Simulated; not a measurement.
All-electron atom: Hf in [Xe] 4f14 5d2 6s2 (the NIST ground configuration).

Method: scalar-relativistic Kohn-Sham, MS2 meta-GGA, spin-unpolarised, spherical densities, finite nucleus; meta-GGA in the generalised Kohn-Sham scheme; Fermi nuclear charge, rms radius 5.347 fm; computed with a radial shooting solver on a logarithmic mesh with Libxc functionals.

Energy parts (hartree):
| part | energy |
|---|---|
| total | -15075.6679 |
| kinetic | 16514.0123 |
| electron-nucleus | -37188.4314 |
| Hartree | 5905.3021 |
| exchange-correlation | -306.5510 |

Orbitals (lengths in bohr, moments of r in powers of bohr):
orbital  occ.  eigenvalue (hartree)      <r>
1s          2             -2400.282  0.01898
2s          2             -410.8329  0.08033
2p          6             -360.5509  0.07172
3s          2             -93.81275   0.2084
3p          6             -78.73415   0.2084
3d         10             -60.92828   0.1890
4s          2             -18.99496   0.4679
4p          6             -14.04064   0.4972
4d         10              -7.63864   0.5349
4f         14              -0.61868   0.6776
5s          2              -2.46399    1.136
5p          6              -1.30932    1.344
5d          2              -0.09861    2.507
6s          2              -0.18771    3.442
6p          0              -0.04931    5.065

The highest occupied level is 5d at -2.683 eV. The density falls to 0.001 e/bohr^3 at r = 4.99 bohr. Summed over all electrons, <r^2> = 72.75 bohr^2, which gives a Langevin (diamagnetic) susceptibility term of -57.6 x 10^-6 cm^3/mol. The electron density at the nucleus is 1.282e+06 e/bohr^3 (large components only). For comparison, the ionisation energy in NIST's Atomic Spectra Database is 6.825 eV (measured). In exact Kohn-Sham theory the highest level is minus the ionisation energy, but local and semilocal functionals leave it too shallow, through self-interaction and a potential that decays too fast; potentials with the right tail come closer.

Beside tabulated values, note that spin-unpolarised runs miss the spin-polarisation part of the exchange energy of open shells.

Time and hardware: the run behind this took 0.18 s of wall time on one thread (processor not recorded).
